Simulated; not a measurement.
Consider the ligand exchange at a Mo–Cl bond: `C[O][Mo](=[S])(=[S])[Cl]` + dimethylamine → `C[O][Mo](=[S])(=[S])[N](C)C` + HCl.

Gas-phase electronic energies from the program, PBE0-D4/def2-TZVP geometries. CBS: MP2 limit from def2 TZ/QZ plus the TZ coupled-cluster correction, frozen cores. This one scheme is used for every species. DFT in def2-TZVPP. def2 core potentials past Kr. For Mo outer-core shells are correlated without core-valence functions, which leaves a few kJ/mol of doubt a bond. Each species was taken in one conformer, which may not be the lowest.

**Question.** Is it downhill or uphill in electronic energy at CCSD(T)/CBS, and by how much? (Estimate.)

**Answer.** Computed: Uphill: ΔE = +8.3 kcal/mol.

**Question.** What do these levels give: PBE-D4, CAM-B3LYP-D4, BHLYP, CAM-B3LYP, HF/def2-QZVPP, MP2/CBS(def2)? (An estimate is asked.)

**Answer.** The program gave: PBE-D4 8.8, CAM-B3LYP-D4 9.4, BHLYP 13.2, CAM-B3LYP 11.5, HF/def2-QZVPP 15.2, MP2/CBS(def2) 10.0 kcal/mol.

Largest T1 diagnostic among the species: 0.024, so the coupled-cluster value is less sure than usual.

In def2-TZVPP, CCSD(T) changes the Hartree–Fock value by −7.8 kcal/mol (the triples alone add −1.1 kcal/mol) and MP2 changes it by −6.1 kcal/mol. From r2SCAN to r2SCAN0 (25 % exact exchange), in def2-TZVPP and without D4, ΔE moves by +0.9 kcal/mol. Leaving LDA and LC-ωPBE aside and taking each functional with its dispersion term where it has one, the values, not all of them listed here, spread over 3.1 kcal/mol, from revPBE-D4 to B2PLYP. LDA lies −3.2 kcal/mol from PBE without D4.

Wall times of runs on species here (2 to 10 atoms): CCSD(T)/def2-QZVPP single point, 0.95 s on 2 threads; PBE0-D4/def2-TZVP vibrational analysis (3 runs), 1.5 s to 1.8 min each on 2 to 4 threads. The processor was AMD EPYC 9R45 (where recorded). Some hosts were shared, so the times are rough. The program was a development build.
